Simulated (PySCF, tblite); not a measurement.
Isomers of C5H8N2Si. Method: GFN2-xTB as coded in tblite; computed harmonic values from a numerical Hessian at the method's own geometry, unscaled. Against measured fundamentals such values can be off by several per cent, at times by over 20. Modes of hydrogen on silicon can be 10 to 20 % off. One conformer each.

Electronic energies: PBE0/pcSseg-1 single points on the GFN2-xTB geometries (PySCF, gas phase).

```csv
SMILES,"electronic energy, lowest = 0 (kJ/mol)"
C#CC[Si@@](C)(N)C#N,45.6
Cc1cnncc1[SiH3],107.6
Cc1cc([SiH3])cnn1,103.1
C=N[SiH2]n1cccc1,0.0
C=Cc1cnn([SiH3])c1,67.9
C#CCNC[SiH2]C#N,257.8
N#CCC[C@H]([SiH3])C#N,89.8
```

Q: How do GFN2-xTB zero-point energies change the relative energies?

A: 
```csv
SMILES,ZPE (kJ/mol),of it from modes above 1550 cm⁻¹,electronic (kJ/mol),"with ZPE, lowest = 0 (kJ/mol)",lowest mode (cm⁻¹),rings
C=N[SiH2]n1cccc1,306.4,157.6,0.0,0.0,9i,1
C#CC[Si@@](C)(N)C#N,306.5,180.0,45.6,45.7,31,0
C=Cc1cnn([SiH3])c1,301.4,154.1,67.9,63.0,26,1
N#CCC[C@H]([SiH3])C#N,298.9,158.6,89.8,82.4,41,0
Cc1cc([SiH3])cnn1,300.2,131.8,103.1,96.9,22,1
Cc1cnncc1[SiH3],301.4,131.5,107.6,102.6,56,1
C#CCNC[SiH2]C#N,300.5,165.4,257.8,251.9,43,0
```

The zero-point energies span 7.6 kJ/mol, from `N#CCC[C@H]([SiH3])C#N` to `C#CC[Si@@](C)(N)C#N`. Slightly imaginary modes are left out of the zero-point energy: `C=N[SiH2]n1cccc1` 8.5i cm⁻¹. The order is unchanged.

Q: And how do the electronic energies of GFN2-xTB itself compare?

A: `C=N[SiH2]n1cccc1` 0.0; `C#CC[Si@@](C)(N)C#N` 322.2; `C=Cc1cnn([SiH3])c1` 35.4; `N#CCC[C@H]([SiH3])C#N` 200.9; `Cc1cc([SiH3])cnn1` 107.3; `Cc1cnncc1[SiH3]` 106.5; `C#CCNC[SiH2]C#N` 380.4 kJ/mol, lowest = 0. Against the energies above, taken from the same isomer `C=N[SiH2]n1cccc1`, the largest difference is 276.6 kJ/mol.

Q: What do entropy and thermal enthalpy add at 298.15 K and 1 bar (rigid rotor, harmonic oscillator, one conformer each)?

A: 
```tsv
SMILES	point group	symmetry number	S (J/(mol K))	H − H(0) (kJ/mol)	ZPE + H − H(0) − TS (kJ/mol)
C#CC[Si@@](C)(N)C#N	C1	1	446.1	33.41	206.8
C=Cc1cnn([SiH3])c1	Cs	1	398.4	26.27	208.9
N#CCC[C@H]([SiH3])C#N	C1	1	414.7	28.87	204.1
Cc1cnncc1[SiH3]	Cs	1	386.1	25.84	212.1
C#CCNC[SiH2]C#N	C1	1	420.1	29.82	205.1
```

Not tabulated: `C=N[SiH2]n1cccc1` (lowest mode only 8i cm⁻¹); `Cc1cc([SiH3])cnn1` (lowest mode only 22 cm⁻¹).

Wall-clock times with 16 atoms in the input, where recorded: PBE0/pcSseg-1 NMR shielding in PySCF (7 runs), 19 to 74 s each. They ran on one thread of various Arm Neoverse and Intel Xeon processors (where recorded). Some hosts were shared, so the times are rough.
